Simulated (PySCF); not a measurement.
**How methods differ on the ionisation energy of Db⁸⁷⁺**

Db⁸⁷⁺ [Ar] (1S) → Db⁸⁸⁺ [Ne] 3s2 3p5 (2P), as a difference of total energies. Computed with PySCF 2.14 in an even-tempered Gaussian basis (16 s from 35 bohr⁻², ratio 2.5; 13 p from 45 bohr⁻², ratio 2.5; 4 d from 180 bohr⁻², ratio 2.7; 4 f from 260 bohr⁻², ratio 2.7), with the spin-free X2C one-electron Hamiltonian (Gaussian nucleus). Correlated levels: outer shells: 1s2 frozen; virtual orbitals above 40 to 60 times the deepest correlated orbital energy dropped. The calculations carry no spin-orbit coupling.

| method | ionisation energy (eV) |
| --- | --- |
| UHF | 13876.7 |
| LDA | 13875.0 |
| PBE | 13877.1 |
| PBE0 | 13877.6 |
| r2SCAN | 13879.9 |
| M06 | 13878.5 |
| SCS-MP2 (outer shells) | 13878.0 |

**Question.** Estimate what MP2 (outer shells) gives.

**Answer.** 13878.1 eV, closest to SCS-MP2 (outer shells) among the rows shown.

**Question.** Estimate what BP86 gives.

**Answer.** 13878.7 eV, closest to M06 among the rows shown.

A first-order spin-orbit estimate (lowest level to lowest level, LS coupling) adds -572.8 eV.

Breit and QED terms and the two-electron picture change are absent.

For comparison: 13300 ± 250 eV (theoretical estimate listed by NIST; NIST Atomic Spectra Database, ionization energies).
